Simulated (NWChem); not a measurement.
```csv
,SMILES,formula,geometry optimised at
A,C[Si](C)(C)Cl,C3H9ClSi,PBE0/def2-SVP
B,C=CI,C2H3I,PBE0/def2-SVP
C,ClC(Cl)Br,CHBrCl2,PBE0/def2-SVP
D,C(Br)F,CH2BrF,PBE0/def2-SVP
```

Rank by dipole moment, lowest first, as NWChem gives it at LDA (Slater exchange, VWN5)/def2-TZVPD; def2 core potentials past Kr.

C (0.98 D), B (1.23 D), D (1.68 D), A (2.30 D)
